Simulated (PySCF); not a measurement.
## Working out the ionisation energy of Br

Br [Ar] 3d10 4s2 4p5 (2P) → Br⁺ [Ar] 3d10 4s2 4p4 (3P). Calculation: PySCF 2.14, in dyall-ae2z; the non-relativistic Hamiltonian (point nucleus). Frozen: [Ar] 3d10; the 39 highest virtual orbitals dropped. Energies in hartree (1 hartree = 27.21139 eV):

```json
{"part": "UHF", "Br (lower)": "-2572.414724", "Br⁺ (upper)": "-2572.017983"}
{"part": "CCSD correlation", "Br (lower)": "-0.120987", "Br⁺ (upper)": "-0.102437"}
{"part": "(T)", "Br (lower)": "-0.001777", "Br⁺ (upper)": "-0.001564"}
```

What does Hartree-Fock give?

(-2572.017983) − (-2572.414724) = 0.396741 hartree = 10.796 eV.

What do CCSD and CCSD(T) give?

The CCSD correlation energies differ by 0.018550 hartree = 0.505 eV and the triples by 0.000213 hartree = 0.006 eV, so CCSD gives 11.301 eV and CCSD(T) 11.307 eV.

Measured between the centres of the two terms (NIST): 11.844 eV, so CCSD(T) (valence) is off by -0.537 eV.

The calculation is non-relativistic.

A double-zeta basis recovers only part of the correlation energy.

What remains against the reference includes basis incompleteness, the frozen core and higher excitations.
